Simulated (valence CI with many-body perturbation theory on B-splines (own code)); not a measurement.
**E1 transitions of Fl XXXIV**

Method: configuration interaction combined with many-body perturbation theory (CI+MBPT): three valence electrons over a frozen Dirac-Fock core [Xe] 4f14 5d10, a basis of 8 s, 8 p, 9 d, 9 f, 6 g, 3 h, 2 i functions for each j, with the one-electron correlation potential Σ1, the two-electron term Σ2, the three-electron term Σ3, Breit, model QED; selected CI, second order for the rest, scaled by the run's own slope (own B-spline code, finite nucleus).

No measured spectrum was set against this ion. As an estimate, large intervals hold to a few tenths of a per cent, small ones and those within an open d or f shell to about a per cent. The start configuration was taken from a lighter ion of the sequence.

Lines 51 to 100 of 183 in falling wavelength, among levels below 45.840 eV, chosen from the strongest by gf and those to the six lowest levels. Wavelengths and rates use the calculated energies. Electric multipoles are in the length gauge, E1 and E2 with the static RPA response of the core. Weak lines are less certain than strong ones. Lines between different terms over intervals too small for the method are left out, as are lines whose strength nearly cancels. Where a level lies close to another of its J and parity, the split of strength between their lines is uncertain. The highest levels of a list are the least certain.

Levels are named by their leading jj configuration (3d3/2^4 stands for four electrons in 3d with j = 3/2), which in mixed levels can hold well under half, so a name can repeat and another be missing. Letters in brackets count levels of one name in rising energy.

| λ vac (nm) | Upper | Lower | A (s⁻¹) | S (a.u.) |
| --- | --- | --- | --- | --- |
| 100.7 | (5f5/2 5f7/2 6s) J=7/2 [b] | (5f5/2^2 5f7/2) J=7/2 [c] | 1.48e+04 | 5.99e-05 |
| 99.38 | (5f5/2 5f7/2 6s) J=11/2 [b] | (5f5/2 5f7/2^2) J=9/2 [b] | 5.05e+03 | 2.93e-05 |
| 97.30 | (5f5/2 5f7/2 6s) J=3/2 [b] | (5f5/2 5f7/2^2) J=1/2 | 2.98e+04 | 5.43e-05 |
| 96.23 | (5f5/2 5f7/2 6s) J=1/2 | (5f5/2 5f7/2^2) J=3/2 [b] | 8.64e+04 | 7.60e-05 |
| 93.50 | (5f5/2 5f7/2 6s) J=13/2 | (5f5/2 5f7/2^2) J=15/2 | 3.39e+03 | 1.92e-05 |
| 93.28 | (5f5/2^2 6s) J=9/2 | (5f5/2^2 5f7/2) J=11/2 [a] | 3.19e+02 | 1.28e-06 |
| 92.20 | (5f5/2 5f7/2 6s) J=5/2 [b] | (5f5/2 5f7/2^2) J=7/2 [a] | 9.36e+03 | 2.17e-05 |
| 91.21 | (5f5/2 5f7/2 6s) J=3/2 [b] | (5f5/2 5f7/2^2) J=5/2 [a] | 4.07e+04 | 6.09e-05 |
| 89.06 | (5f5/2 5f7/2 6s) J=1/2 | (5f5/2 5f7/2^2) J=1/2 | 5.41e+04 | 3.77e-05 |
| 86.99 | (5f7/2^2 6s) J=9/2 | (5f5/2 5f7/2^2) J=9/2 [c] | 5.69e+04 | 1.85e-04 |
| 85.18 | (5f7/2^2 6s) J=7/2 | (5f5/2 5f7/2^2) J=7/2 [c] | 6.36e+03 | 1.55e-05 |
| 83.97 | (5f5/2 5f7/2 6s) J=3/2 [b] | (5f5/2 5f7/2^2) J=3/2 [a] | 5.52e+04 | 6.45e-05 |
| 83.80 | (5f5/2 5f7/2 6s) J=11/2 [a] | (5f5/2^2 5f7/2) J=9/2 [b] | 4.20e+04 | 1.46e-04 |
| 81.96 | (5f5/2 5f7/2 6s) J=9/2 [a] | (5f5/2^2 5f7/2) J=9/2 [b] | 1.04e+04 | 2.83e-05 |
| 80.99 | (5f5/2^2 6s) J=7/2 | (5f5/2^3) J=5/2 | 1.83e+02 | 3.84e-07 |
| 80.93 | (5f7/2^2 6s) J=9/2 | (5f5/2 5f7/2^2) J=7/2 [b] | 7.58e+04 | 1.98e-04 |
| 79.96 | (5f5/2 5f7/2 6s) J=7/2 [a] | (5f5/2^2 5f7/2) J=9/2 [b] | 1.18e+04 | 2.38e-05 |
| 79.38 | (5f5/2 5f7/2 6s) J=13/2 | (5f5/2 5f7/2^2) J=13/2 [a] | 9.46e+03 | 3.27e-05 |
| 79.06 | (5f7/2^2 6s) J=7/2 | (5f5/2 5f7/2^2) J=9/2 [c] | 3.17e+05 | 6.19e-04 |
| 77.76 | (5f5/2 5f7/2 6s) J=1/2 | (5f5/2 5f7/2^2) J=3/2 [a] | 3.96e+05 | 1.84e-04 |
| 77.50 | (5f5/2 5f7/2 6s) J=11/2 [a] | (5f5/2^2 5f7/2) J=11/2 [b] | 3.85e+04 | 1.06e-04 |
| 75.92 | (5f5/2 5f7/2 6s) J=9/2 [a] | (5f5/2^2 5f7/2) J=11/2 [b] | 1.16e+05 | 2.51e-04 |
| 74.94 | (5f5/2 5f7/2 6s) J=9/2 [b] | (5f5/2^2 5f7/2) J=9/2 [b] | 4.40e+04 | 9.13e-05 |
| 74.87 | (5f5/2 5f7/2 6s) J=11/2 [b] | (5f5/2 5f7/2^2) J=13/2 [a] | 4.22e+04 | 1.05e-04 |
| 72.66 | (5f5/2 5f7/2 6s) J=7/2 [a] | (5f5/2^2 5f7/2) J=5/2 [b] | 6.94e+04 | 1.05e-04 |
| 72.09 | (5f5/2 5f7/2 6s) J=7/2 [b] | (5f5/2^2 5f7/2) J=9/2 [b] | 9.85e+03 | 1.46e-05 |
| 71.39 | (5f5/2^2 6s) J=1/2 | (5f5/2^2 5f7/2) J=3/2 [a] | 5.21e+04 | 1.87e-05 |
| 71.10 | (5f7/2^2 6s) J=13/2 | (5f5/2 5f7/2^2) J=13/2 [b] | 1.61e+05 | 4.00e-04 |
| 70.67 | (5f5/2^2 6s) J=3/2 | (5f5/2^3) J=5/2 | 1.97e+05 | 1.38e-04 |
| 70.00 | (5f5/2 5f7/2 6s) J=9/2 [a] | (5f5/2^2 5f7/2) J=7/2 [b] | 1.40e+04 | 2.38e-05 |
| 69.86 | (5f5/2 5f7/2 6s) J=9/2 [b] | (5f5/2^2 5f7/2) J=11/2 [b] | 8.79e+04 | 1.48e-04 |
| 69.68 | (5f7/2^3) J=7/2 | (5f5/2^2 6s) J=9/2 | 1.35e+04 | 1.81e-05 |
| 69.49 | (5f7/2^2 6s) J=13/2 | (5f5/2 5f7/2^2) J=11/2 [b] | 8.92e+03 | 2.07e-05 |
| 67.15 | (5f5/2^2 6s) J=5/2 | (5f5/2^3) J=5/2 | 2.78e+04 | 2.50e-05 |
| 66.10 | (5f5/2 5f7/2 6s) J=7/2 [b] | (5f5/2^2 5f7/2) J=5/2 [b] | 8.75e+04 | 9.97e-05 |
| 65.25 | (5f7/2^2 6s) J=11/2 | (5f5/2 5f7/2^2) J=13/2 [b] | 3.80e+05 | 6.26e-04 |
| 65.10 | (5f5/2 5f7/2 6s) J=11/2 [a] | (5f5/2^2 5f7/2) J=13/2 | 1.60e+04 | 2.61e-05 |
| 64.82 | (5f5/2 5f7/2 6s) J=9/2 [b] | (5f5/2^2 5f7/2) J=7/2 [b] | 1.58e+04 | 2.13e-05 |
| 63.89 | (5f7/2^2 6s) J=11/2 | (5f5/2 5f7/2^2) J=11/2 [b] | 2.57e+04 | 3.98e-05 |
| 63.37 | (5f5/2 5f7/2 6s) J=7/2 [a] | (5f5/2^2 5f7/2) J=7/2 [a] | 6.72e+04 | 6.75e-05 |
| 62.92 | (5f5/2 5f7/2 6s) J=11/2 [b] | (5f5/2^2 5f7/2) J=9/2 [b] | 8.08e+03 | 1.19e-05 |
| 62.42 | (5f5/2^2 6s) J=3/2 | (5f5/2^3) J=3/2 | 3.20e+05 | 1.54e-04 |
| 62.38 | (5f5/2 5f7/2 6s) J=7/2 [a] | (5f5/2^2 5f7/2) J=5/2 [a] | 7.71e+04 | 7.39e-05 |
| 62.10 | (5f5/2 5f7/2 6s) J=13/2 | (5f5/2^2 5f7/2) J=11/2 [b] | 4.32e+05 | 7.15e-04 |
| 60.99 | (5f7/2^2 6s) J=11/2 | (5f5/2 5f7/2^2) J=9/2 [b] | 3.35e+04 | 4.50e-05 |
| 60.87 | (5f5/2 5f7/2 6s) J=11/2 [a] | (5f5/2^2 5f7/2) J=9/2 [a] | 7.87e+03 | 1.05e-05 |
| 60.83 | (5f7/2^2 6s) J=13/2 | (5f5/2 5f7/2^2) J=11/2 [a] | 8.06e+04 | 1.25e-04 |
| 60.48 | (5f7/2^2 6s) J=7/2 | (5f5/2 5f7/2^2) J=5/2 [a] | 1.18e+04 | 1.03e-05 |
| 60.22 | (5f7/2^2 6s) J=9/2 | (5f5/2 5f7/2^2) J=11/2 [a] | 1.00e+04 | 1.08e-05 |
| 60.18 | (5f5/2 5f7/2 6s) J=9/2 [b] | (5f5/2^2 5f7/2) J=7/2 [a] | 1.19e+04 | 1.28e-05 |

The run behind this took 2.9 min of wall time on one thread of Intel Xeon at 2.3 GHz. The host was shared with other jobs, which can slow a run.
